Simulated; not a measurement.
Reactions of CH$_{8}$AlClSi$_{2}$, SMILES `[AlH2][SiH]([SiH3])CCl`.

Program: an electronic-structure code. Geometries: PBE0-D4/def2-TZVP. ΔE: electronic, gas phase. CCSD(T)/CBS adds triple-zeta CCSD(T) − MP2 to the extrapolated MP2 energy (def2 sets, frozen cores). This one scheme is used for every species, atoms too. Functionals use def2-TZVPP. Open shells (•) are unrestricted, without spin–orbit coupling. Spin–orbit coupling would lower the free atoms: a little for Al, C, Cl, Si. For Ge outer-core shells are correlated without core-valence functions, so the limit isn't a true one: a few kJ/mol of doubt a bond, and 10 to 20 or more in all where bonds break to atoms. Scalar relativity is left out up to krypton. One conformer a species, not always the lowest. Close contacts that the SMILES don't draw, and that count in the energies: Cl···Al 2.56 Å in `[AlH2][SiH]([SiH3])CCl`; Al···F 2.01 Å in `CB(F)[NH][AlH2]`.

| reaction | r2SCAN-D4 (kcal/mol) | PBE0-D4 (kcal/mol) | ωB97X-V (kcal/mol) |
| --- | --- | --- | --- |
| `[AlH2][SiH]([SiH3])CCl` + `C=C(F)[SiH2]N` → `C=C(F)[SiH2][AlH2]` + `N[SiH]([SiH3])CCl` | 8.8 | 8.3 | 7.3 |
| `[AlH2][SiH]([SiH3])CCl` + `NC[CH2][GeH3]` → `[AlH2][CH2][CH2][GeH3]` + `N[SiH]([SiH3])CCl` | -16.5 | -14.3 | -17.1 |
| `[AlH2][SiH]([SiH3])CCl` + H₂O → `O[SiH]([SiH3])CCl` + `[AlH3]` | -12.2 | -9.2 | -14.5 |
| `[AlH2][SiH]([SiH3])CCl` + NH₃ → `N[SiH]([AlH2])[SiH3]` + `CCl` | -2.5 | -2.0 | -3.4 |
| `[AlH2][SiH]([SiH3])CCl` → `C[SiH2][SiH]([AlH2])Cl` | -34.2 | -33.6 | -33.9 |
| `[AlH2][SiH]([SiH3])CCl` → Al• + C• + Cl• + 8 H• + 2 Si• | 925.1 | 917.5 | 930.4 |
| `[AlH2][SiH]([SiH3])CCl` + H₂ → `[AlH2][SiH2][SiH3]` + `CCl` | -2.3 | -3.0 | -4.0 |
| `[AlH2][SiH]([SiH3])CCl` + `CB(N)F` → `CB(F)[NH][AlH2]` + `[SiH3][SiH2]CCl` | -14.0 | -10.5 | -14.7 |
| `[AlH2][SiH]([SiH3])CCl` + `C=C(C)O` → `[AlH2][SiH2][SiH3]` + `C/C(O)=C/CCl` | 9.3 | 9.1 | 8.9 |
| `[AlH2][SiH]([SiH3])CCl` + `BN` → `B[NH][AlH2]` + `[SiH3][SiH2]CCl` | -10.3 | -7.8 | -12.0 |

Task: Give the CCSD(T)/CBS values in the same order. (An estimate is asked.)

Result: The calculation gave: 7.7, -17.9, -12.8, -2.6, -34.3, 923.5, -2.9, -15.5, 9.3, -12.3 kcal/mol.

Largest T1 diagnostic: 0.018, for Al•.

Wall times of runs on species here (2 to 13 atoms): PBE0-D4/def2-TZVPP single point (22 runs), 0.05 to 15 s each on 2 to 4 threads, plus one NVIDIA H100 GPU for one of the runs; wB97X-V/def2-TZVPP single point (22 runs), 0.15 to 23 s each on 2 to 4 threads, plus one NVIDIA H100 GPU for one of the runs; PBE0-D4/def2-TZVP relaxation (22 runs), 0.15 s to 2.6 min each on 2 to 4 threads, plus one NVIDIA H100 GPU for one of the runs; CCSD(T)/def2-TZVPP single point (22 runs), 0.1 s to 22 min each on 2 to 4 threads, plus one NVIDIA H100 GPU for 2 of the runs. They ran on various AMD EPYC, Arm Neoverse and Intel Xeon processors (where recorded). Some hosts and some GPUs were shared, and the program was a development build.
